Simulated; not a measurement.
C₆H₁₆Si₄, a cluster cut from zinc blende SiC (hydrogen-capped). Charge 0, multiplicity 1. Geometry PBE-D4/def2-SVP; atoms count from 1.

Cartesian coordinates in Å:
```
C -1.554 0.594 -1.408
C -1.459 -1.175 1.114
C 0.456 -1.737 -1.235
C 1.459 1.175 -1.114
C 1.554 -0.593 1.408
C -0.456 1.737 1.235
Si -1.302 -1.181 -0.779
Si -0.280 1.785 -0.656
Si -0.184 -0.016 1.914
Si 1.766 -0.589 -0.479
H -2.581 0.937 -1.157
H -1.472 0.612 -2.517
H -2.485 -0.857 1.403
H -1.321 -2.207 1.503
H 0.567 -1.754 -2.341
H 0.622 -2.778 -0.880
H 1.585 1.202 -2.219
H 2.221 1.863 -0.688
H 1.737 -1.617 1.803
H 2.317 0.070 1.872
H -1.467 2.097 1.525
H 0.277 2.434 1.696
H -2.326 -2.109 -1.392
H -0.501 3.189 -1.171
H -0.328 -0.029 3.419
H 3.156 -1.052 -0.856
```

Single mean-field runs in def2-TZVP are fitted with def2-universal-jkfit.

(1) Estimate the Mulliken populations from the PBE0/def2-TZVP orbitals of the program.

(2) And the Mayer bond orders between heavy atoms (over 0.3)?

Answers

(1) 
```
atom  charge (e)
  C1       -0.40
  C2       -0.40
  C3       -0.40
  C4       -0.40
  C5       -0.40
  C6       -0.40
 Si7        0.23
 Si8        0.23
 Si9        0.23
Si10        0.23
 H11        0.14
 H12        0.14
 H13        0.14
 H14        0.14
 H15        0.14
 H16        0.14
 H17        0.14
 H18        0.14
 H19        0.14
 H20        0.14
 H21        0.14
 H22        0.14
 H23       -0.04
 H24       -0.04
 H25       -0.04
 H26       -0.04
```
Mulliken values depend strongly on the basis.

(2) C1–Si7 0.98 (1.90 Å); C1–Si8 0.98 (1.90 Å); C2–Si7 0.98 (1.90 Å); C2–Si9 0.98 (1.90 Å); C3–Si7 0.98 (1.90 Å); C3–Si10 0.98 (1.90 Å); C4–Si8 0.98 (1.90 Å); C4–Si10 0.98 (1.90 Å); C5–Si9 0.98 (1.90 Å); C5–Si10 0.98 (1.90 Å); C6–Si8 0.98 (1.90 Å); C6–Si9 0.98 (1.90 Å).
